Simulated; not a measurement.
Reactions of C3H5FGe, SMILES `[CH3][GeH2][C]#CF`.

Computed with an electronic-structure code on PBE0-D4/def2-TZVP structures; ΔE is electronic, products minus reactants. CCSD(T)/CBS is the MP2 limit (def2-TZVPP, def2-QZVPP) plus CCSD(T) − MP2 in def2-TZVPP, frozen cores. This one scheme is used for every species. For Ge outer-core shells are correlated without core-valence functions, which leaves a few kJ/mol of doubt a bond. Scalar relativity is left out up to krypton. One conformer a species, not always the lowest.

Q: Order these by ΔE at CCSD(T)/CBS, lowest first. (An estimate is asked.)
A. `[CH3][GeH2][C]#CF` + H₂ → `C#[C][GeH2][CH3]` + H–F
B. `[CH3][GeH2][C]#CF` + `CSC([SiH3])S` → `FC#[C][GeH2][SiH3]` + `CSC(C)S`
C. `[CH3][GeH2][C]#CF` → `FC#C[CH2][GeH3]`
D. `[CH3][GeH2][C]#CF` + `O[Si]S` → `CS[Si]O` + `FC#[C][GeH3]`
E. `[CH3][GeH2][C]#CF` → `[F][GeH2][C]1=CC1`
F. `[CH3][GeH2][C]#CF` + `C#CO` → `C#C[O][GeH2][CH3]` + `C#CF`
G. `[CH3][GeH2][C]#CF` → `FC1=C[CH]1[GeH3]`

A: A (-161.3 kJ/mol), E (-77.9 kJ/mol), F (-24.8 kJ/mol), B (+5.6 kJ/mol), D (+36.3 kJ/mol), C (+55.4 kJ/mol), G (+106.6 kJ/mol).

Largest T1 diagnostic: 0.015, for `O[Si]S`.

Wall times of runs on species here: CCSD(T)/def2-TZVPP single point (16 runs), 0.1 s to 7.5 min each. They ran on 2 to 4 threads of various AMD EPYC, Arm Neoverse and Intel Xeon processors (where recorded), plus one NVIDIA H100 GPU for one of the runs. Some shared hosts and GPUs; development build.
